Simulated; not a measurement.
Values are calculated unless marked as measured or tabulated.
The francium ion Fr30+, configuration [Kr] 4d10 4f11 (the NIST ground configuration). Code: a radial shooting solver on a logarithmic mesh with Libxc functionals. Model: Dirac Kohn-Sham, exchange-only PBE, spin-unpolarised, spherical densities, finite nucleus; open shells fill j = l - 1/2 first; Fermi nuclear charge, rms radius 5.6951 fm.

Normalised radial functions P(r) = r R(r) (large component), r in bohr:

```
   r/bohr * 4p1/2, o 4p3/2 (the largest magnitude, 2, reaches the edge; | marks zero, & curves that meet)
 0.001535                             o*
 0.001731                             o*
 0.001952                             o*
   0.0022                             o*
 0.002481                             o*
  0.00282                             o *
 0.003179                             |o*
 0.003585                             |o*
 0.004042                             |o*
 0.004593                             |o *
 0.005179                             |o *
 0.005839                             | o*
 0.006584                             | o *
 0.007423                             | o *
 0.008437                             |  o *
 0.009513                             |  o  *
  0.01073                             |   o *
  0.01209                             |    o *
  0.01363                             |     o *
   0.0155                             |     o  *
  0.01747                             |      o  *
   0.0197                             |       o *
  0.02221                             |        o *
  0.02504                             |         o*
  0.02846                             |          &
  0.03209                             |          &
  0.03618                             |         *o
   0.0408                             |       * o
    0.046                             |     *  o
  0.05228                             |  *   o
  0.05895                             *   o
  0.06646                         *   |o
  0.07494                     *    o  |
  0.08449                 *    o      |
  0.09603              *   o          |
   0.1083             * o             |
   0.1221             *o              |
   0.1376              o *            |
   0.1552                 o   *       |
   0.1764                      o     *|
   0.1989                             o      *
   0.2242                             |       o      *
   0.2528                             |              o     *
   0.2873                             |                     o   *
    0.324                             |                        o *
   0.3653                             |                         &
   0.4118                             |                     * o
   0.4643                             |                 * o
   0.5278                             |            * o
    0.595                             |       *  o
   0.6709                             |    * o
   0.7564                             | * o
   0.8529                             |*o
   0.9694                             *o
    1.093                             &
    1.232                             &
```

4p1/2: eigenvalue -1835.9 eV, 2 radial nodes at r = 0.0583, 0.179 bohr, <r> = 0.342 bohr, 90 % of the charge inside 0.494 bohr. 4p3/2: eigenvalue -1659.1 eV, 2 radial nodes at r = 0.0677, 0.198 bohr, <r> = 0.374 bohr, 90 % of the charge inside 0.538 bohr.

The calculation behind this took 0.12 s of wall time on one thread (processor not recorded).
